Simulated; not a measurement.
Program: an electronic-structure code.

The input (input.yaml):

```yaml
crystal:
  periodic: [false, false, false]
  atoms:
    - { symbol: Si, position_ang: [-0.362838, 0.498944, -0.352854] }
    - { symbol: Cl, position_ang: [1.4949, 1.2989, 0.091939] }
    - { symbol: O, position_ang: [-0.324972, -1.130318, -0.158176] }
    - { symbol: Si, position_ang: [0.162505, -2.438159, 0.75058] }
    - { symbol: H, position_ang: [-0.66205, 0.804719, -1.772458] }
    - { symbol: H, position_ang: [-1.3446, 1.112671, 0.579325] }
    - { symbol: H, position_ang: [0.3187, 3.923134, -0.948049] }
    - { symbol: H, position_ang: [-0.182603, 4.419694, -1.230969] }
    - { symbol: H, position_ang: [1.651052, -2.477306, 0.831485] }
    - { symbol: H, position_ang: [-0.407702, -2.343265, 2.12744] }
    - { symbol: H, position_ang: [-0.342291, -3.668813, 0.081838] }
basis:
  gaussian: { orbitals: def2-SVP }
hamiltonian:
  xc: pbe0
neb:
  order_check: false
  images: 5
  f_tol: 0.03
  max_iterations: 8
  spring: 20.0
  final_atoms:
    - { symbol: Si, position_ang: [-1.12349742, 0.93298405, -0.76438415] }
    - { symbol: Cl, position_ang: [2.36161776, 1.88530864, 1.00709496] }
    - { symbol: O, position_ang: [0.14179232, -0.00308258, -0.17739509] }
    - { symbol: Si, position_ang: [0.33944927, -1.54745734, 0.45322028] }
    - { symbol: H, position_ang: [-1.90806039, 0.13442201, -1.75250956] }
    - { symbol: H, position_ang: [-2.0134873, 1.34659317, 0.35944031] }
    - { symbol: H, position_ang: [1.5203207, 1.09326152, 0.40401359] }
    - { symbol: H, position_ang: [-0.52104455, 2.12546848, -1.41755429] }
    - { symbol: H, position_ang: [1.80058318, -1.82045187, 0.49754864] }
    - { symbol: H, position_ang: [-0.24677519, -1.61549372, 1.82356869] }
    - { symbol: H, position_ang: [5.64920263, 3.46864866, 5.56705761] }
  initial_path: idpp
```

Launched with:

```bash
$ dft run input.yaml --threads 2 --pin off --max-ram 3072MiB --backend cpu --events-out ev --progress --plain --runs-dir out
```

Question: Is this a sound run?

Answer: One atom of the last end point was typed 6 Å (or 6 cell lengths) along each axis away from where it belongs. The program accepted the input, but its numbers aren't properties of this system. The calculation hadn't finished when its time ran out.

```
NEB end point (image 0): max|allowed force component| = 2.644e-2 eV/Å (the criterion of neb.relax_end_points is 1.000e-2)
WARN: NEB end point (image 6): max|allowed force component| = 4.776e-1 eV/Å (the criterion of neb.relax_end_points is 1.000e-2). That is over neb.f_tol: it is no minimum, so the barrier can be far off. Relax it first
NEB iter   1: max|band force component| = 4.137e0 eV/Å  barrier→ = 13.3525 eV  barrier← = 6.2166 eV  Δτ_max = 0.2000 Å  (315 SCF iters)
NEB iter   2: max|band force component| = 3.883e0 eV/Å  barrier→ = 11.7131 eV  barrier← = 4.5772 eV  Δτ_max = 0.2000 Å  (161 SCF iters)
NEB iter   3: max|band force component| = 5.508e0 eV/Å  barrier→ = 10.2706 eV  barrier← = 3.1347 eV  Δτ_max = 0.1010 Å  (156 SCF iters)
NEB iter   4: max|band force component| = 2.180e0 eV/Å  barrier→ = 9.6405 eV  barrier← = 2.5046 eV  Δτ_max = 0.2000 Å  (155 SCF iters)
NEB iter   5: max|band force component| = 1.832e0 eV/Å  barrier→ = 8.6172 eV  barrier← = 1.4813 eV  Δτ_max = 0.2000 Å  (146 SCF iters)
NEB iter   6: max|band force component| = 2.283e0 eV/Å  barrier→ = 8.1444 eV  barrier← = 1.0085 eV  Δτ_max = 0.1006 Å  (144 SCF iters)
Error: SIGTERM received: run cancelled behind 312 evaluations of the mean field
```

The PBE0/def2-SVP path search behind this (11 atoms in its input) was stopped at its time limit after 90 s of wall time on 2 threads of Intel Xeon at 2.7 GHz, with a peak memory of 0.24 GiB. The host was shared, so the time is rough. The program was a development build.
